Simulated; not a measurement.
Two structures of C₂H₁₀OSi, closed shell, reached by relaxing down either side of one saddle point (PBE0-D4/def2-TZVP). Energies are electronic, without zero-point energy. Basis: def2-TZVPP and def2-QZVPP; cores frozen in the correlated methods. Extrapolation: Hartree–Fock as exp(−7.88 √X), correlation as X^−2.97. First:

```
atom    x (Å)    y (Å)    z (Å)
 Si1  -0.9106  -0.3112  -0.4180
  C2   0.2726  -1.7189  -0.0952
  H3  -2.0926  -0.7916  -1.1902
  H4  -1.4492   0.1872   0.8901
  C5  -0.0866   1.1059  -1.3150
  H6   1.2037   1.7484   2.5098
  O7   1.0950   0.8702   2.1385
  H8  -0.2204  -2.5372   0.4343
  H9   0.6682  -2.1147  -1.0341
 H10   1.1113  -1.3709   0.5125
 H11  -0.7827   1.9311  -1.4812
 H12   0.2910   0.7818  -2.2881
 H13   0.7564   1.4754  -0.7263
 H14   0.1440   0.7445   2.0629
```

Second:

```json
{"atom": "Si1", "x (Å)": "-1.3400", "y (Å)": "0.8989", "z (Å)": "0.2619"}
{"atom": "C2", "x (Å)": "1.3094", "y (Å)": "-2.0764", "z (Å)": "0.1875"}
{"atom": "H3", "x (Å)": "-1.9738", "y (Å)": "-0.4167", "z (Å)": "0.0023"}
{"atom": "H4", "x (Å)": "-2.4007", "y (Å)": "1.9408", "z (Å)": "0.3884"}
{"atom": "C5", "x (Å)": "-0.1950", "y (Å)": "1.3636", "z (Å)": "-1.1315"}
{"atom": "H6", "x (Å)": "0.9492", "y (Å)": "-1.3998", "z (Å)": "0.9622"}
{"atom": "O7", "x (Å)": "-0.5478", "y (Å)": "0.7164", "z (Å)": "1.7014"}
{"atom": "H8", "x (Å)": "1.5392", "y (Å)": "-3.0468", "z (Å)": "0.6269"}
{"atom": "H9", "x (Å)": "0.5395", "y (Å)": "-2.2009", "z (Å)": "-0.5743"}
{"atom": "H10", "x (Å)": "2.2100", "y (Å)": "-1.6657", "z (Å)": "-0.2694"}
{"atom": "H11", "x (Å)": "-0.7516", "y (Å)": "1.4309", "z (Å)": "-2.0709"}
{"atom": "H12", "x (Å)": "0.5925", "y (Å)": "0.6166", "z (Å)": "-1.2538"}
{"atom": "H13", "x (Å)": "0.2766", "y (Å)": "2.3338", "z (Å)": "-0.9546"}
{"atom": "H14", "x (Å)": "-0.2075", "y (Å)": "1.5054", "z (Å)": "2.1238"}
```

(1) Which bonds change from the first to the second?

(2) Give the saddle point's structure and its height above each. (An estimate is asked for; the value comes from the calculation.)

T1 diagnostic: at most 0.011.

Answers

(1) C₂H₈Si (C[SiH2]C) + H₂O → CH₆OSi ([CH3][SiH2][OH]) + CH₄; bonds formed: Si1–O7, C2–H6; bonds broken: Si1–C2, H6–O7.

(2) By the calculation: 213.8 kJ/mol above the first and 303.6 kJ/mol above the second (CCSD(T) at an estimated basis limit (MP2 extrapolated from triple and quadruple zeta, plus CCSD(T) − MP2 in triple zeta)).
```tsv
atom	x (Å)	y (Å)	z (Å)
Si1	-0.8702	0.1124	0.1258
C2	0.7374	-1.4066	0.1792
H3	-1.7381	-1.0285	-0.2869
H4	-1.9416	1.0584	0.6236
C5	-0.0990	1.1196	-1.2550
H6	0.6536	-0.3254	1.2425
O7	-0.0206	0.3586	1.7865
H8	0.3705	-2.3173	0.6586
H9	0.6771	-1.5461	-0.9007
H10	1.8153	-1.3311	0.3958
H11	-0.8812	1.6686	-1.7853
H12	0.4619	0.5174	-1.9705
H13	0.5868	1.8650	-0.8390
H14	0.2480	1.2549	2.0254
```

Labels in which every atom is bracketed show which atoms are joined, not bond orders.

For scale, one of the runs: CCSD(T)/def2-TZVPP, 275 basis functions, launched by `dft run in.yaml --threads 8 --pin off --events-out ev --progress --plain --max-ram 19148MiB`. The run took 91 s on 8 CPU threads of an Arm Neoverse V2 (shared host), with 7.6 GiB of host memory at its peak.
